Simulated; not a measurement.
Total energies of In(AsMe3)Et3 (C₉H₂₄AsIn) from the program at PBE0-D4/def2-SVP, gas phase (1 Eh = 27.2114 eV = 2625.5 kJ/mol). The reference geometry is relaxed at r2SCAN-D4/def2-SVP.

```xyz
35

In   -0.4709    0.6604   -1.2710
As    0.4258   -0.5972    1.1509
C     0.0825    0.3332    2.8350
C    -0.2952   -2.3637    1.5748
C     2.3397   -0.9498    1.3319
H     0.4848   -0.2340    3.6883
H    -1.0022    0.4651    2.9600
H     0.5505    1.3280    2.8004
H    -1.3916   -2.3016    1.6370
H    -0.0334   -3.0637    0.7677
H     0.1078   -2.7356    2.5292
H     2.6702   -1.5887    0.4998
H     2.8890    0.0015    1.2773
H     2.5603   -1.4473    2.2888
C    -0.2066    2.7236   -0.5280
C     1.2362    3.0571   -0.1516
H    -0.8804    2.8727    0.3358
H    -0.5674    3.4164   -1.3104
H     1.3582    4.0896    0.2279
H     1.6250    2.3860    0.6374
H     1.9210    2.9508   -1.0111
C    -2.4816   -0.2529   -1.2279
C    -3.2979    0.1225    0.0079
H    -2.3676   -1.3500   -1.3029
H    -3.0151    0.0547   -2.1461
H    -4.2999   -0.3472    0.0255
H    -2.7944   -0.1799    0.9454
H    -3.4561    1.2126    0.0812
C     1.0932   -0.2372   -2.5466
C     1.0522   -1.7642   -2.5829
H     2.0784    0.1192   -2.1934
H     0.9764    0.1724   -3.5670
H     1.8452   -2.2047   -3.2171
H     1.1748   -2.2069   -1.5764
H     0.0892   -2.1410   -2.9697
```

```tsv
state	geometry	energy (Eh)
charge 0 singlet	reference	-2782.17754
charge 1 doublet	reference	-2781.90181
charge -1 doublet	reference	-2782.10922
free In atom (doublet)	–	-190.10951
free As atom (quartet)	–	-2235.26429
free C atom (triplet)	–	-37.76066
free H atom (doublet)	–	-0.50029
```

In the def2 sets In takes a core potential; there is no spin–orbit coupling.

(1) Work out the vertical ionisation energy to the doublet.

(2) Work out the vertical electron affinity, to the doublet.

(3) Give the fundamental gap IE − EA, the Mulliken electronegativity (IE + EA)/2 and the hardness (IE − EA)/2.

(4) What is the binding energy per atom against free atoms?

(1) E(charge 1 doublet) − E(charge 0 singlet) = -2781.90181 − (-2782.17754) = 0.27573 Eh = 7.50 eV. For comparison, −ε of the highest occupied level is 5.90 eV at this level, 1.60 eV less.

(2) E(charge 0 singlet) − E(charge -1 doublet) = -2782.17754 − (-2782.10922) = -0.06832 Eh = -1.86 eV; negative, so the extra electron isn't bound. The basis lacks diffuse functions, which makes affinities too small.

(3) From the values in Eh: IE − EA = 0.27573 − (-0.06832) = 0.34405 Eh = 9.36 eV; (IE + EA)/2 = 2.82 eV; (IE − EA)/2 = 4.68 eV. The HOMO–LUMO gap of the same run is 6.59 eV, 2.77 eV smaller than the fundamental gap.

(4) Atoms: 1 × (-190.10951) + 1 × (-2235.26429) + 9 × (-37.76066) + 24 × (-0.50029) = -2777.22670 Eh. Binding: -2777.22670 − (-2782.17754) = 4.95084 Eh = 134.72 eV, or 3.85 eV for each of 35 atoms (no zero-point energy, no counterpoise term).

At PBE0-D4/def2-SVP the highest occupied level of the charge -1 doublet lies above zero (up to 3.08 eV). By energy differences it is unbound by 1.86 eV (vertical, against the charge 0 singlet, at PBE0-D4/def2-SVP) and held by the finite basis.

Time and hardware: 3 timed runs behind this (PBE0-D4/def2-SVP single point; inputs of 35 atoms) took 19 s to 3.2 min of wall time each, on 4 threads of AMD EPYC 7R43. Launch command: `dft run in.yaml --threads 4 --pin off --events-out ev --progress --plain --max-ram 6963MiB`. The hosts were shared, and the program was a development build.
